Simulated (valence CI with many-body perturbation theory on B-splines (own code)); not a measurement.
# Forbidden lines of Bh XXV

Method: valence CI with perturbative core correlation (CI+MBPT): five valence electrons over a frozen Dirac-Fock core [Xe] 4f14 5d10, radial functions for each j: 7 s, 7 p, 7 d, 7 f, 4 g, 2 h, with the one-electron correlation potential Σ1 (screened to all orders), the two-electron term Σ2, the three-electron term Σ3, Breit, model QED; selected single and double excitations, second order for the rest, scaled by the run's own slope (own B-spline code, finite nucleus).

No measured levels were compared; by estimate terms of the open shell hold to a few per cent of their energy, and close levels can change places; configurations with another count of f electrons can be misplaced by thousands of cm⁻¹. Core correlation moves these levels by up to 14000 cm⁻¹, and in measured spectra 5 to 20 % of such shifts remained as error; rates that hang on mixing are uncertain with them. Among the levels kept, up to 340 cm⁻¹ of a level comes from second order outside the variational space, and about a tenth of that is noise between levels of different J, which matters for small intervals. The start configuration was taken from a lighter ion of the sequence.

Lines 1 to 50 of 103 in falling wavelength, among levels below 132430 cm⁻¹, chosen from the decays that carry over 1 % of a level's rate. Wavelengths and rates use the calculated energies, so an error of 2000 cm⁻¹ moves a line at 1454 nm by 29 % and its rate by three times that or more. Electric multipoles are in the length gauge, E1 and E2 with the static RPA response of the core. S is in atomic units (e²a₀⁴ for E2 and M2, e²a₀⁶ for E3), for M1 in squared Bohr magnetons. Weak lines are less certain than strong ones. Lines between different terms over intervals too small for the method are left out, as are lines whose strength nearly cancels. The highest levels of a list are the least certain.

Levels are named by their leading jj configuration (3d3/2^4 stands for four electrons in 3d with j = 3/2), which in mixed levels can hold well under half, so a name can repeat and another be missing. Letters in brackets count levels of one name in rising energy.

```csv
λ vac (nm),Upper,Lower,Type,A (s⁻¹),S (a.u.)
1454,(5f5/2^3 5f7/2 6s) J=15/2 [a],(5f5/2^3 5f7/2 6s) J=13/2 [a],M1,1.37e+01,2.49e+01
1058,(5f5/2^2 5f7/2 6s^2) J=7/2 [a],(5f5/2^2 5f7/2 6s^2) J=9/2 [a],M1,1.18e+01,4.16e+00
838.8,(5f5/2^4 6s) J=9/2,(5f5/2^4 6s) J=7/2,M1,7.96e+01,1.74e+01
820.9,(5f5/2^2 5f7/2 6s^2) J=15/2,(5f5/2^2 5f7/2 6s^2) J=13/2,M1,2.08e+01,6.82e+00
738.8,(5f5/2^2 5f7/2 6s^2) J=9/2 [a],(5f5/2^2 5f7/2 6s^2) J=11/2 [a],M1,1.88e+01,2.81e+00
729.0,(5f5/2 5f7/2^2 6s^2) J=15/2,(5f5/2 5f7/2^2 6s^2) J=13/2 [a],M1,1.86e+01,4.27e+00
721.7,(5f5/2^3 5f7/2 6s) J=13/2 [a],(5f5/2^3 5f7/2 6s) J=11/2 [a],M1,1.53e+02,2.99e+01
686.5,(5f5/2^3 6s^2) J=5/2,(5f5/2^3 6s^2) J=3/2,M1,4.44e+00,3.20e-01
662.9,(5f5/2^2 5f7/2 6s^2) J=9/2 [b],(5f5/2^2 5f7/2 6s^2) J=7/2 [b],M1,5.94e+01,6.41e+00
527.2,(5f5/2^2 5f7/2 6s^2) J=1/2,(5f5/2^2 5f7/2 6s^2) J=3/2 [a],M1,4.08e+01,4.44e-01
524.9,(5f5/2^2 5f7/2 6s^2) J=3/2 [b],(5f5/2^2 5f7/2 6s^2) J=3/2 [a],M1,6.41e+01,1.37e+00
519.8,(5f5/2^2 5f7/2 6s^2) J=5/2 [b],(5f5/2^2 5f7/2 6s^2) J=5/2 [a],M1,1.63e+01,5.08e-01
518.4,(5f5/2^2 5f7/2 6s^2) J=3/2 [b],(5f5/2^2 5f7/2 6s^2) J=5/2 [a],M1,1.90e+01,3.92e-01
504.4,(5f5/2 5f7/2^2 6s^2) J=11/2 [b],(5f5/2 5f7/2^2 6s^2) J=9/2 [a],M1,6.00e+01,3.42e+00
499.6,(5f5/2^2 5f7/2 6s^2) J=13/2,(5f5/2^2 5f7/2 6s^2) J=11/2 [a],M1,1.74e+02,1.13e+01
476.1,(5f5/2^2 5f7/2 6s^2) J=11/2 [b],(5f5/2^2 5f7/2 6s^2) J=13/2,M1,1.52e+01,7.28e-01
425.5,(5f5/2^3 5f7/2 6s) J=1/2,(5f5/2^4 6s) J=3/2,M1,4.44e+02,2.54e+00
419.7,(5f5/2^2 5f7/2 6s^2) J=5/2 [a],(5f5/2^3 6s^2) J=5/2,M1,6.20e+01,1.02e+00
415.5,(5f5/2^2 5f7/2 6s^2) J=3/2 [a],(5f5/2^3 6s^2) J=5/2,M1,3.22e+01,3.43e-01
412.5,(5f5/2 5f7/2^2 6s^2) J=17/2,(5f5/2 5f7/2^2 6s^2) J=15/2,M1,8.53e+01,3.99e+00
382.0,(5f5/2^2 5f7/2 6s^2) J=7/2 [a],(5f5/2^3 6s^2) J=5/2,M1,1.47e+01,2.42e-01
381.2,(5f5/2^3 5f7/2 6s) J=11/2 [a],(5f5/2^4 6s) J=9/2,M1,1.12e+03,2.75e+01
366.0,(5f5/2 5f7/2^2 6s^2) J=11/2 [a],(5f5/2^2 5f7/2 6s^2) J=11/2 [b],M1,6.37e+01,1.39e+00
363.8,(5f5/2^2 5f7/2 6s^2) J=11/2 [b],(5f5/2^2 5f7/2 6s^2) J=9/2 [a],M1,5.41e+01,1.16e+00
332.2,(5f5/2 5f7/2^2 6s^2) J=3/2 [a],(5f5/2^2 5f7/2 6s^2) J=5/2 [b],M1,1.42e+02,7.75e-01
330.1,(5f5/2^3 5f7/2 6s) J=13/2 [b],(5f5/2^3 5f7/2 6s) J=11/2 [a],M1,2.67e+02,4.99e+00
324.8,(5f5/2^2 5f7/2 6s^2) J=7/2 [c],(5f5/2^2 5f7/2 6s^2) J=9/2 [b],M1,3.80e+01,3.86e-01
314.1,(5f5/2^3 5f7/2 6s) J=7/2 [b],(5f5/2^4 6s) J=5/2,M1,1.22e+03,1.12e+01
312.8,(5f5/2 5f7/2^2 6s^2) J=9/2 [a],(5f5/2^2 5f7/2 6s^2) J=7/2 [b],M1,5.88e+01,6.67e-01
307.4,(5f5/2 5f7/2^2 6s^2) J=13/2 [a],(5f5/2^2 5f7/2 6s^2) J=13/2,M1,2.79e+02,4.20e+00
305.8,(5f5/2 5f7/2^2 6s^2) J=9/2 [b],(5f5/2^2 5f7/2 6s^2) J=9/2 [b],M1,4.35e+02,4.61e+00
301.9,(5f5/2^2 5f7/2 6s^2) J=9/2 [b],(5f5/2^2 5f7/2 6s^2) J=9/2 [a],M1,1.04e+02,1.06e+00
295.2,(5f5/2^3 5f7/2 6s) J=5/2 [b],(5f5/2^4 6s) J=5/2,M1,2.01e+02,1.15e+00
293.5,(5f5/2 5f7/2^2 6s^2) J=15/2,(5f5/2^2 5f7/2 6s^2) J=15/2,M1,6.22e+02,9.33e+00
289.3,(5f5/2 5f7/2^2 6s^2) J=13/2 [b],(5f5/2 5f7/2^2 6s^2) J=13/2 [a],M1,6.50e+01,8.17e-01
288.9,(5f5/2 5f7/2^2 6s^2) J=7/2,(5f5/2^2 5f7/2 6s^2) J=7/2 [b],M1,1.11e+02,7.95e-01
287.6,(5f5/2^2 5f7/2 6s^2) J=7/2 [b],(5f5/2^3 6s^2) J=5/2,M1,1.18e+03,8.31e+00
272.4,(5f5/2 5f7/2^2 6s^2) J=11/2 [b],(5f5/2^2 5f7/2 6s^2) J=9/2 [b],M1,2.53e+02,2.28e+00
269.9,(5f5/2^3 6s^2) J=5/2,(5f5/2^3 6s^2) J=9/2,E2,3.38e-01,2.59e-01
266.2,(5f5/2 5f7/2^2 6s^2) J=5/2,(5f5/2^2 5f7/2 6s^2) J=3/2 [b],M1,1.99e+02,8.36e-01
266.1,(5f5/2^2 5f7/2 6s^2) J=7/2 [c],(5f5/2^2 5f7/2 6s^2) J=5/2 [b],M1,5.32e+02,2.97e+00
263.9,(5f5/2^3 5f7/2 6s) J=5/2 [b],(5f5/2^4 6s) J=3/2,M1,4.66e+02,1.90e+00
260.4,(5f5/2^2 5f7/2 6s^2) J=5/2 [a],(5f5/2^3 6s^2) J=3/2,M1,9.98e+02,3.92e+00
258.8,(5f5/2^2 5f7/2 6s^2) J=3/2 [a],(5f5/2^3 6s^2) J=3/2,M1,9.14e+02,2.35e+00
248.4,(5f5/2^2 5f7/2 6s^2) J=11/2 [a],(5f5/2^3 6s^2) J=9/2,M1,2.07e+03,1.41e+01
246.5,(5f5/2 5f7/2^2 6s^2) J=9/2 [a],(5f5/2^2 5f7/2 6s^2) J=7/2 [a],M1,6.94e+02,3.85e+00
243.8,(5f5/2^2 5f7/2 6s^2) J=11/2 [b],(5f5/2^2 5f7/2 6s^2) J=11/2 [a],M1,4.07e+01,2.62e-01
236.1,(5f5/2 5f7/2^2 6s^2) J=11/2 [b],(5f5/2^2 5f7/2 6s^2) J=11/2 [b],M1,9.00e+02,5.27e+00
233.6,(5f5/2^3 5f7/2 6s) J=9/2 [a],(5f5/2^4 6s) J=7/2,M1,1.30e+03,6.14e+00
232.9,(5f5/2 5f7/2^2 6s^2) J=1/2,(5f5/2^2 5f7/2 6s^2) J=3/2 [b],M1,1.28e+03,1.20e+00
```

The run behind this took 24 min of wall time on one thread of Intel Xeon at 2.3 GHz. The host was shared with other jobs, which can slow a run.
